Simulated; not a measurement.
Reactions of `[NH2][GaH][SiH3]`.

Isolated molecules relaxed with PBE0-D4/def2-TZVP; ΔE leaves out vibrations. CCSD(T)/CBS adds triple-zeta CCSD(T) − MP2 to the extrapolated MP2 energy (def2 sets, frozen cores). This one scheme is used for every species. DFT in def2-TZVPP. For Ga outer-core shells are correlated without core-valence functions, which leaves a few kJ/mol of doubt a bond. Scalar relativity is left out up to krypton. Each species was taken in one conformer, which may not be the lowest.

```
                                                                    reaction  ωB97X-V (kJ/mol)
       `[NH2][GaH][SiH3]` + `CC[SiH2]N` → `CC[SiH](N)[SiH3]` + `[NH2][GaH2]`                20
              `[NH2][GaH][SiH3]` + `C1NCS1` → `[SiH3]N1CSC1` + `[NH2][GaH2]`               -25
          `[NH2][GaH][SiH3]` + `C=C(O)Cl` → `C=C(Cl)O[SiH3]` + `[NH2][GaH2]`               -67
                     `[NH2][GaH][SiH3]` + CH₃NH₂ → `N[CH2][GaH][SiH3]` + NH₃                78
                      `[NH2][GaH][SiH3]` + `C=N` → `N=[CH][GaH][NH2]` + SiH₄                33
`[NH2][GaH][SiH3]` + `C=CN[SiH2]Cl` → `C=CN([SiH3])[SiH2]Cl` + `[NH2][GaH2]`               -16
       `[NH2][GaH][SiH3]` + `CC(F)OC=N` → `CC(F)[O][GaH][NH2]` + `N=C[SiH3]`               -33
              `[NH2][GaH][SiH3]` + `CC(N)N` → `CC(N)N[SiH3]` + `[NH2][GaH2]`               -27
                     `[NH2][GaH][SiH3]` + `CCl` → `[NH2][GaH][CH2]Cl` + SiH₄                35
  `[NH2][GaH][SiH3]` + `[CH3][Zn][F]` → `[F][Zn][CH2][SiH3]` + `[NH2][GaH2]`                14
```

(1) Give the CCSD(T)/CBS values in the same order. (Best estimate.)

Largest T1 diagnostic: 0.016, for `[CH3][Zn][F]`.

## Answers

(1) The calculation gave: 25, -23, -66, 77, 34, -17, -42, -23, 32, 16 kJ/mol.

Wall times of runs on species here (4 to 16 atoms): PBE0-D4/def2-TZVPP single point (25 runs), 0.45 to 8 s each on 2 to 4 threads, plus one NVIDIA H100 GPU for 3 of the runs; PBE0-D4/def2-TZVP vibrational analysis (18 runs), 7.5 s to 3.5 min each on 2 to 4 threads, plus one NVIDIA H100 GPU for 3 of the runs. They ran on various AMD EPYC, Arm Neoverse and Intel Xeon processors (where recorded). Some hosts and some GPUs were shared, so the times are rough. The program was a development build.
